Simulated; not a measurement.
Lv I, 116 electrons, occupied as [Rn] 5f14 6d10 7s2 7p4 (a chosen configuration; the ground configuration is not known). Calculated with a radial shooting solver on a logarithmic mesh with Libxc functionals: Dirac Kohn-Sham, PBE, spin-unpolarised, spherical densities, finite nucleus; open shells are shared between the two j in proportion to 2j + 1; Fermi nuclear charge, rms radius 6.12 fm (estimated from 0.836 A^(1/3) + 0.57 fm).

Normalised radial functions P(r) = r R(r) (large component), r in bohr:

| r | 6d3/2 | 6d5/2 | 7p1/2 |
|---|---|---|---|
| 0.002559 | 0.0010 | 0.0003 | 0.0417 |
| 0.003524 | 0.0019 | 0.0007 | 0.0522 |
| 0.004853 | 0.0038 | 0.0016 | 0.0649 |
| 0.006736 | 0.0077 | 0.0039 | 0.0797 |
| 0.009277 | 0.0154 | 0.0089 | 0.0935 |
| 0.01278 | 0.0304 | 0.0196 | 0.1016 |
| 0.01774 | 0.0589 | 0.0418 | 0.0945 |
| 0.02442 | 0.1060 | 0.0814 | 0.0602 |
| 0.03363 | 0.1738 | 0.1432 | -0.0075 |
| 0.04669 | 0.2474 | 0.2187 | -0.0938 |
| 0.0643 | 0.2696 | 0.2590 | -0.1366 |
| 0.08855 | 0.1615 | 0.1858 | -0.0663 |
| 0.1229 | -0.1081 | -0.0528 | 0.1058 |
| 0.1693 | -0.3484 | -0.3089 | 0.1812 |
| 0.2331 | -0.2436 | -0.2742 | -0.0066 |
| 0.3236 | 0.2484 | 0.1661 | -0.2474 |
| 0.4457 | 0.5284 | 0.5027 | -0.0982 |
| 0.6137 | 0.1032 | 0.1927 | 0.2983 |
| 0.8452 | -0.6545 | -0.5290 | 0.3133 |
| 1.173 | -1.0058 | -0.9574 | -0.1963 |
| 1.616 | -0.7804 | -0.8189 | -0.6704 |
| 2.225 | -0.3822 | -0.4445 | -0.7358 |
| 3.089 | -0.1163 | -0.1544 | -0.4872 |
| 4.254 | -0.0217 | -0.0343 | -0.2147 |
| 5.858 | -0.0021 | -0.0042 | -0.0598 |
| 8.132 | -0.0001 | -0.0002 | -0.0089 |
| 11.2 | 0.0000 | 0.0000 | -0.0006 |

6d3/2: eigenvalue -29.093 eV, 3 radial nodes at r = 0.109, 0.278, 0.641 bohr, <r> = 1.36 bohr, 90 % of the charge inside 1.99 bohr. 6d5/2: eigenvalue -23.524 eV, 3 radial nodes at r = 0.116, 0.291, 0.672 bohr, <r> = 1.45 bohr, 90 % of the charge inside 2.14 bohr. 7p1/2: eigenvalue -10.475 eV, 5 radial nodes at r = 0.0327, 0.101, 0.231, 0.482, 1.05 bohr, <r> = 2.34 bohr, 90 % of the charge inside 3.45 bohr.

Timing: the run behind this took 0.33 s on one thread (processor not recorded).
